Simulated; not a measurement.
Reactions of C₄H₁₂ClGaN₂ (`C[N](C)[Ga]([Cl])[N](C)C`).

Gas-phase electronic energies from the program, PBE0-D4/def2-TZVP geometries. CCSD(T)/CBS is the MP2 limit (def2-TZVPP, def2-QZVPP) plus CCSD(T) − MP2 in def2-TZVPP, frozen cores. This one scheme is used for every species, atoms too. For atomizations the MP2-based limit and the directly extrapolated one differ by several kJ/mol either way, and by 10 to 25 for some Ge, Se and Sn compounds, so smaller differences from it don't rank the levels. Open shells (•) are unrestricted, without spin–orbit coupling. Spin–orbit coupling would lower the free atoms: a little for C, Cl; clearly for Ga. def2 core potentials past Kr. Bonds to Ga, Ge, In, Se, Ti are less sure, by a few kJ/mol each and by 10 to 20 or more in all where they break to atoms, as the def2 sets lack core-valence functions. Scalar relativity is left out up to krypton. Each species was taken in one conformer, which may not be the lowest.

Task: Order these by ΔE at CCSD(T)/CBS, lowest first. (An estimate is asked.)
A. `C[N](C)[Ga]([Cl])[N](C)C` + `[F][Ti]([Cl])([Cl])[SeH]` → `C[N](C)[Ga]([Cl])[Cl]` + `C[N](C)[Ti]([F])([Cl])[SeH]`
B. `C[N](C)[Ga]([Cl])[N](C)C` + NH₃ → `C[N](C)[Ga]([NH2])[N](C)C` + HCl
C. `C[N](C)[Ga]([Cl])[N](C)C` → 4 C• + Cl• + Ga• + 12 H• + 2 N•
D. `C[N](C)[Ga]([Cl])[N](C)C` + `CC(C)[O][InH][NH2]` → `CC(C)[O][Ga]([N](C)C)[N](C)C` + `[NH2][InH][Cl]`
E. `C[N](C)[Ga]([Cl])[N](C)C` + `O[SiH](Cl)[GeH3]` → `C[N](C)[Ga]([OH])[N](C)C` + `Cl[SiH](Cl)[GeH3]`
F. `C[N](C)[Ga]([Cl])[N](C)C` + H–F → `C[N](C)[Ga]([F])[N](C)C` + HCl
G. `C[N](C)[Ga]([Cl])[N](C)C` + HCl → `C[N](C)[Ga]([Cl])[Cl]` + dimethylamine

Result: G (-19.6 kcal/mol), A (-12.4 kcal/mol), D (-2.9 kcal/mol), F (+9.4 kcal/mol), E (+17.5 kcal/mol), B (+23.5 kcal/mol), C (+1757.2 kcal/mol).

Largest T1 diagnostic: 0.024, for `[F][Ti]([Cl])([Cl])[SeH]`.

Wall times of runs on species here (2 to 16 atoms): CCSD(T)/def2-QZVPP single point (3 runs), 0.75 to 10 s each on 2 threads; PBE0-D4/def2-TZVP vibrational analysis (9 runs), 1.2 s to 2.5 min each on 2 to 4 threads, plus one NVIDIA H100 GPU for one of the runs. They ran on various AMD EPYC, Arm Neoverse and Intel Xeon processors (where recorded). Some hosts and some GPUs were shared with other jobs. The program was a development build.
